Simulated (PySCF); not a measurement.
Geometry:
| atom | x (Å) | y (Å) | z (Å) |
| --- | --- | --- | --- |
| B1 | 0.507 | 0.648 | -1.591 |
| S2 | 0.408 | 0.641 | 0.571 |
| C3 | 0.940 | -1.056 | 0.848 |
| C4 | -1.376 | 0.494 | 0.758 |
| H5 | 0.416 | -1.723 | 0.150 |
| H6 | 0.762 | -1.346 | 1.892 |
| H7 | 2.017 | -1.079 | 0.635 |
| H8 | -1.757 | -0.264 | 0.060 |
| H9 | -1.631 | 0.246 | 1.797 |
| H10 | -1.796 | 1.474 | 0.497 |
| F11 | 1.837 | 0.559 | -1.801 |
| F12 | -0.090 | 1.819 | -1.893 |
| F13 | -0.205 | -0.466 | -1.899 |

Geometry: PBE0-D3(BJ)/def2-SVP; GIAO shifts from PySCF, gas phase, non-relativistic, averaged over equivalent atoms.

At PBE0/pcSseg-1 (156 basis functions, 23 s wall time on 1 thread of an Arm Neoverse V1, shared host):
| atoms | δ (ppm) |
| --- | --- |
| B1 | 2.2 |
| S2 | -53.2 |
| C3/C4 | 21.5 |
| H5/H6/H7/H8/H9/H10 | 2.10 |
| F11/F12/F13 | -142.6 |

Shifts are taken against calculated references (same method and geometry level): 11B (σref 100.73) against BF3·OEt2; CS2 for 33S (σref 495.66); 13C (σref 184.41), 1H (σref 31.27) vs TMS; CFCl3 for 19F (σref 177.25).

Q: Predict the values at B3LYP/pcSseg-1 on the same geometry.

A: 
```csv
atoms,δ at B3LYP/pcSseg-1,change
B1,2.4,+0.2
S2,-33.3,+19.9
C3/C4,22.6,+1.1
H5/H6/H7/H8/H9/H10,2.10,+0.00
F11/F12/F13,-145.9,-3.3
```

Chemical shifts δ = σref − σ; 11B (σref 97.83) vs BF3·OEt2; 33S (σref 485.41) vs CS2; 13C (σref 179.24), 1H (σref 31.38) vs TMS; 19F (σref 171.94) against CFCl3, all at this level.

The largest change is at S2 (sulfur bonded to 2 C, B). Cost: 156 basis functions, 16 s wall time on 1 thread of an Arm Neoverse V1, shared host.

The averaged F atoms aren't alike in the static structure (σ from 315 to 330 ppm); the average presumes fast exchange among these sites. Unscaled 19F shifts against computed CFCl3 carry errors that often reach 10 to 50 ppm.
